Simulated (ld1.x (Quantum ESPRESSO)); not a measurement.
sulfur (S) TM: all-electron and pseudo phase curves

sulfur (S), norm-conserving Troullier–Martins (Kleinman–Bylander form), made with ld1.x (Quantum ESPRESSO) 7.5 (PW91, scalar-relativistic). Core [Ne], reference 3s2 3p2 (charge +2). Waves: 3s (bound): rc 1.15 bohr; 3p (bound): rc 1.00 bohr. Local part: all-electron potential smoothed inside 1.10 bohr (lloc = -2). Core correction: Bessel-smoothed model core, default radius (core density twice the valence density).

The phase is arctan(r·u′/u) with u = r·R(r), unwrapped; energies in Ry, scanned from -5 to 5 Ry. A pole is an energy at which the radial function vanishes at the test radius. The pseudo phase is shifted by a multiple of π to meet the all-electron one at the reference energy, and phase errors are pseudo minus all-electron; the curves can meet again beyond the range given. Levels narrower than the energy grid can be missing from the lists of poles.

Question: For each channel, where are the poles, and over which energies does the pseudopotential scatter like the atom?

Answer:

```tsv
channel	radius (bohr)	reference energy (Ry)	poles, all-electron	poles, pseudo	unbroken range about the reference energy with phases within 0.05 rad	phase error 1 Ry above the reference energy (rad)
s	1.25	-2.90	none	2.96	below -1.1	-0.015
p	1.25	-2.06	none	none	below -0.2	-0.012
```

Phases in the p channel:

| E (Ry) | all-electron | pseudo |
| --- | --- | --- |
| -5.00 | 1.075 | 1.062 |
| -4.48 | 1.029 | 1.018 |
| -3.96 | 0.972 | 0.964 |
| -3.44 | 0.901 | 0.895 |
| -2.92 | 0.809 | 0.806 |
| -2.40 | 0.689 | 0.688 |
| -1.88 | 0.529 | 0.528 |
| -1.36 | 0.318 | 0.312 |
| -0.84 | 0.055 | 0.035 |
| -0.32 | -0.236 | -0.279 |
| 0.20 | -0.511 | -0.577 |
| 0.72 | -0.739 | -0.820 |
| 1.24 | -0.915 | -1.003 |
| 1.76 | -1.046 | -1.139 |
| 2.28 | -1.147 | -1.241 |
| 2.80 | -1.224 | -1.321 |
| 3.32 | -1.285 | -1.384 |
| 3.84 | -1.335 | -1.437 |
| 4.36 | -1.375 | -1.482 |
| 4.88 | -1.410 | -1.521 |

The calculation behind this needed 2 s of wall time on one thread (processor not recorded).
